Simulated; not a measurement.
Reactions of `CN(C)[CH2][AlH2]`.

Program: an electronic-structure code. Geometries: PBE0-D4/def2-TZVP. ΔE: electronic, gas phase. CCSD(T)/CBS is the MP2 limit (def2-TZVPP, def2-QZVPP) plus CCSD(T) − MP2 in def2-TZVPP, frozen cores. This one scheme is used for every species, atoms too. Double bonds are as drawn, so ΔE can hold a change between cis and trans. Functionals use def2-TZVPP. No spin–orbit coupling; open shells (•) take unrestricted orbitals. Spin–orbit coupling would lower the free atoms: a little for Al, C. One conformer a species, not always the lowest.

```tsv
reaction	r2SCAN-D4 (kcal/mol)	B2PLYP (kcal/mol)
`CN(C)[CH2][AlH2]` + `NB(O)F` → `OB(F)[NH][AlH2]` + `CN(C)C`	-29.6	-30.5
`CN(C)[CH2][AlH2]` → `C[CH]([AlH2])CN`	-9.8	-9.7
`CN(C)[CH2][AlH2]` + `O/C=N/[SiH3]` → `[AlH2][O]/C=N\[SiH3]` + `CN(C)C`	-32.7	-34.3
`CN(C)[CH2][AlH2]` → Al• + 3 C• + 10 H• + N•	1256.8	1244.3
`CN(C)[CH2][AlH2]` + `O=CN[SiH3]` → `O=C[N]([AlH2])[SiH3]` + `CN(C)C`	-26.4	-27.1
`CN(C)[CH2][AlH2]` + HCl → `[AlH2][CH2]Cl` + `CNC`	0.2	-1.0
`CN(C)[CH2][AlH2]` + `CCCF` → `CC[CH](F)[AlH2]` + `CN(C)C`	3.3	3.2
`CN(C)[CH2][AlH2]` + `N=C=O` → `O=C=[N][AlH2]` + `CN(C)C`	-40.2	-42.0
`CN(C)[CH2][AlH2]` + `OCS` → `[AlH2][CH2]OCS` + `CNC`	1.8	1.4
`CN(C)[CH2][AlH2]` + H₂ → `CN(C)C` + `[AlH3]`	-7.6	-10.0
```

Problem. Give the CCSD(T)/CBS values in the same order. (An estimate is asked.)

Solution. The calculation gave: -29.5, -10.8, -33.1, 1257.3, -27.1, 0.4, 3.5, -40.4, 3.2, -8.2 kcal/mol.

Largest T1 diagnostic: 0.018, for Al•.

Wall-clock times of runs on species here (2 to 15 atoms): PBE0-D4/def2-TZVPP single point (20 runs), 0.05 to 5.5 s each; r2SCAN-D4/def2-TZVPP single point (20 runs), 0.2 to 8.5 s each; MP2/def2-QZVPP single point (16 runs), 7.5 to 37 s each; PBE0-D4/def2-TZVP vibrational analysis (15 runs), 0.15 s to 5.3 min each. They ran on 2 to 4 threads of various AMD EPYC, Arm Neoverse and Intel Xeon processors (where recorded). Some hosts were shared with other jobs. The program was a development build.
